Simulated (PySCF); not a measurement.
C7H10O (charge +1 and doublet state).
Z-matrix (Å and degrees, GFN2-xTB geometry), rows numbered from 1:
```
C 
C   1  1.4795
C   2  1.3445  1  127.06
C   3  1.4796  2  125.31  1   166.92
C   4  1.5288  3  110.44  2    20.21
C   5  1.5146  4  111.08  3   -45.80
C   2  1.4986  1  112.75  3   179.83
O   7  1.1847  2  124.66  1    28.81
H   1  1.0929  2  109.15  3   134.04
H   1  1.0933  2  111.48  3  -109.21
H   1  1.0880  2  110.88  3    10.28
H   3  1.0844  2  118.58  1   -14.54
H   4  1.0971  3  107.75  2   -99.98
H   4  1.0917  3  110.30  2   144.17
H   5  1.0922  4  110.09  3    76.40
H   5  1.0939  4  109.07  3  -165.27
H   6  1.0931  5  111.28  4   -54.98
H   6  1.0924  5  112.52  4  -178.07
```

The hyperfine couplings belong to this conformer and change with its torsions.

The species is `C[C+]1[CH]CCCC1=O` [radical] (charge +1).

Method: UKS B3LYP, pcH-1 on C H O, non-relativistic, mean-field spin-orbit, GIAO (PySCF). Isolated species at its GFN2-xTB geometry (one conformer only). Couplings are sensitive to structure, and on GFN2-xTB geometries they can be far from those on DFT ones, by a factor of two or more for some ions and for spin on atoms past the first row. Stability of the SCF solution: not tested.

Principal values of hyperfine tensors in MHz (contact and dipolar terms together), for some of the nuclei:

| atom | isotope | A1 | A2 | A3 |
| --- | --- | --- | --- | --- |
| H16 | 1H | 70.44 | 70.91 | 77.89 |
| C7 | 13C | -67.00 | -50.78 | -33.10 |
| H10 | 1H | 41.97 | 43.56 | 54.83 |
| H9 | 1H | 39.89 | 47.51 | 52.12 |
| C6 | 13C | 14.19 | 14.72 | 60.47 |
| C2 | 13C | -0.18 | 4.29 | 83.45 |
| H13 | 1H | 24.23 | 24.94 | 32.35 |
| H18 | 1H | 15.30 | 24.20 | 30.48 |

Problem. Split each tensor into its isotropic and traceless parts, and turn a_iso into mT with g = 2.0038.

Solution. a_iso is a third of the trace, T = A − a_iso, and a(mT) = a(MHz)/(g × 13.996).

```json
{"atom": "H16", "a_iso (MHz)": "73.08", "a_iso (mT)": "2.606", "T1": "-2.64", "T2": "-2.17", "T3": "4.81"}
{"atom": "C7", "a_iso (MHz)": "-50.29", "a_iso (mT)": "-1.793", "T1": "-16.71", "T2": "-0.49", "T3": "17.20"}
{"atom": "H10", "a_iso (MHz)": "46.78", "a_iso (mT)": "1.668", "T1": "-4.82", "T2": "-3.22", "T3": "8.04"}
{"atom": "H9", "a_iso (MHz)": "46.51", "a_iso (mT)": "1.658", "T1": "-6.61", "T2": "1.00", "T3": "5.62"}
{"atom": "C6", "a_iso (MHz)": "29.79", "a_iso (mT)": "1.062", "T1": "-15.60", "T2": "-15.08", "T3": "30.68"}
{"atom": "C2", "a_iso (MHz)": "29.19", "a_iso (mT)": "1.041", "T1": "-29.37", "T2": "-24.90", "T3": "54.27"}
{"atom": "H13", "a_iso (MHz)": "27.17", "a_iso (mT)": "0.969", "T1": "-2.95", "T2": "-2.23", "T3": "5.18"}
{"atom": "H18", "a_iso (MHz)": "23.32", "a_iso (mT)": "0.832", "T1": "-8.03", "T2": "0.87", "T3": "7.15"}
```

Problem. What spin density at the nucleus of H13 lies behind its contact coupling (g_N = 5.58569)?

Solution. a_FC = (2μ0/3) gₑ μB g_N μN ρ(0)/(2S·h) = 800.24 MHz × g_N × ρ(0)/(2S), with ρ in bohr⁻³. With a_FC = 27.17 MHz and 2S = 1, ρ(0) = 0.006079 bohr⁻³. In magnitude that is 1.9 % of the 1/π = 0.318 of a free hydrogen atom.

Problem. H12 (1H, g_N = 5.58569) isn't in the table. Its spin density at the nucleus is 0.009214 bohr⁻³. What is its contact coupling?

Solution. By the same relation, a_FC = 41.2 MHz. Its full tensor has the principal values 33.84, 36.66, 53.06 MHz.

Problem. Which nucleus of the table has the largest anisotropic coupling, and what is its form?

Solution. C2: -29.4, -24.9, 54.3 MHz, rhombic: the two smaller values differ by 8 % of the largest.

Problem. In a single crystal, with the field along each principal axis of the tensor of H16 in turn, what first-order splitting does this nucleus give (isotropic g, quadrupole terms neglected)?

Solution. 2 lines (I = 1/2), spaced by |A_i|/(g × 13.996): 2.51, 2.53, 2.78 mT along the axes of A1, A2 and A3.

The SMILES draws the unpaired electron on C3; the largest computed Mulliken spin population is on O8 (0.36 against 0.15).

The PySCF run behind this (18 atoms in its input) took 2.4 min (wall time) on one thread of Arm Neoverse N1, with a peak memory of 1.1 GiB. The host was shared, so the time is rough.
